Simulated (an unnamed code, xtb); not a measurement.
## CClGeN: which of two structures lies lower

We compare I, `N#[C][Ge][Cl]`, a singlet, with II, a singlet given by its coordinates. Both are isolated molecules in the gas phase, relaxed with PBE0-D3(BJ)/def2-SVP.

I (Å):

```xyz
4

C    -0.0789   -1.0127    0.3260
Cl    0.4944    1.4280   -1.4690
Ge    1.4934    0.1612   -0.0036
N    -0.9172   -1.7679    0.6092
```

II (Å):

```xyz
4

C    -1.8596    0.0383    0.3280
Cl    2.0925    0.8742   -0.2211
Ge    1.0392   -0.9225    0.4213
N    -0.7020   -0.2118    0.3232
```

Close contacts (Å): C1–N4 1.18, Cl2–Ge3 2.18, Ge3–N4 1.88.

Problem. Estimate E(II) − E(I) at the level CCSD(T)/def2-TZVPP.

Solution. Calculated at CCSD(T)/def2-TZVPP: E(II) − E(I) = +14.2 kJ/mol, so structure I lies lower.

Level by level:

```
               level              geometry  E(II) − E(I) (kJ/mol)  departure from the last row (kJ/mol)  job, with rough time for the two
            GFN2-xTB              GFN2-xTB                    −5.1                                 −19.3                      optimisation
           HF/STO-3G              GFN2-xTB                    −3.2                                 −17.4              single point, 0.32 s
  r2SCAN-D4/def2-SVP              GFN2-xTB                   +10.1                                  −4.1               single point, 1.8 s
PBE0-D3(BJ)/def2-SVP  PBE0-D3(BJ)/def2-SVP                   +11.7                                  −2.5                optimisation, 19 s
       HF/def2-TZVPP  PBE0-D3(BJ)/def2-SVP                   −17.3                                 −31.5           part of the CCSD(T) run
      MP2/def2-TZVPP  PBE0-D3(BJ)/def2-SVP                   +25.0                                 +10.9           part of the CCSD(T) run
  CCSD(T)/def2-TZVPP  PBE0-D3(BJ)/def2-SVP                   +14.2                                                      single point, 47 s
```

GFN2-xTB, HF/STO-3G, HF/def2-TZVPP put the two in the other order. The largest departure from CCSD(T)/def2-TZVPP is that of HF/def2-TZVPP, 31.5 kJ/mol.

With harmonic frequencies from PBE0-D3(BJ)/def2-SVP (ideal gas, rigid rotor, one conformer each, 298.15 K, 1 atm): on the last row, ΔE + ΔZPE = +12.9, ΔH = +13.2, ΔG = +12.4 kJ/mol.

The correlated steps freeze 16 core orbitals; the filled d shell of Ge is correlated, in a basis made for valence electrons. Codes used: unnamed code, xtb 6.7.1; the last row on 1 thread of Intel(R) Xeon(R) 6975P-C (Granite Rapids) on a shared host.
